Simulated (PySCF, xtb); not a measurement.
C3H8STe, SMILES CC[Te]SC. One conformer was computed; it need not be the lowest.

Harmonic wavenumbers (cm⁻¹) from GFN2-xTB (xtb) at its own minimum, in rising order: 52, 80, 106, 137, 181, 251, 266, 363, 501, 705, 732, 941, 943, 969, 1008, 1078, 1221, 1234, 1315, 1409, 1449, 1453, 1454, 1495, 1505, 3003, 3006, 3012, 3018, 3027, 3033, 3041, 3055.

What does PBE-D3(BJ)/def2-SVP run with PySCF give at its own minimum? (Estimate from the structure and the level; the computed values follow.)

65, 92, 121, 154, 186, 257, 276, 341, 465, 675, 697, 921, 924, 928, 946, 1041, 1157, 1200, 1270, 1332, 1381, 1391, 1400, 1407, 1429, 2957, 2973, 2997, 3040, 3056, 3077, 3080, 3099. Paired by order, the mean absolute difference is 37 cm⁻¹ and the zero-point energies are 64.4 and 63.4 kcal/mol.
